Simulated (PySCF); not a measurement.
Spinor energies of Bk⁶⁰⁺ (berkelium, charge +60)

Start: [Kr] 4d1; 4d3/2 filled at m_j = +3/2. Calculated with PySCF 2.14 in an uncontracted even-tempered set (16 s from 11 bohr⁻², ratio 2.8; 14 p from 14 bohr⁻², ratio 2.8; 9 d from 14 bohr⁻², ratio 2.8; 3 f from 49 bohr⁻², ratio 3): generalised Hartree-Fock with the X2C-1e Hamiltonian and a Gaussian nucleus; one run each with spin-orbit coupling (SO) switched off, then screened by Boettger's factors.

```tsv
spinor shell	electrons	ε, spin-free (eV)	ε, screened SO (eV)	weight of nominal j (screened SO)	rms radius, screened SO (bohr)
1s1/2	2	-135979.8	-135864.9	1.000	0.0141
2s1/2	2	-28991.0	-28952.4	1.000	0.0570
2p1/2	2	-24347.3	-28076.3	1.000	0.0475
2p3/2	4	-24347.3	-23072.5	1.000	0.0577
3s1/2	2	-10009.5	-9995.4	1.000	0.144
3p1/2	2	-8706.6	-9609.4	1.000	0.136
3p3/2	4	-8706.6	-8384.4	1.000	0.155
3d3/2	4	-7665.7	-7806.6	1.000	0.134
3d5/2	6	-7665.7	-7561.0	1.000	0.139
4s1/2	2	-4693.1	-4688.1	1.000	0.302
4p1/2	2	-4222.9	-4523.5	1.000	0.293
4p3/2	4	-4222.9	-4113.6	1.000	0.319
4d3/2	1	-3830.1	-3877.3	1.000	0.305
```

```tsv
quantity	spin-free	screened SO
E (hartree)	-29096.96080	-29222.50371
M_J	3/2	3/2
⟨J²⟩	4.143	3.750
⟨L²⟩	6.001	6.276
⟨S²⟩	0.750	1.025
```

Each row is a mean over spinors that exchange with the open shell spreads, by up to 18.728 eV (4p1/2).

Breit and QED terms are absent; they matter most for the inner s and p1/2 levels.

Densities and radii are taken from the X2C orbitals without a picture-change correction, which distorts them close to the nucleus.

Without spin-orbit coupling the j labels of p, d and f shells carry no meaning; the spin-free column gives the mean over the occupied spinors of each nl shell, and its ⟨J²⟩ belongs to a mixture of degenerate components.
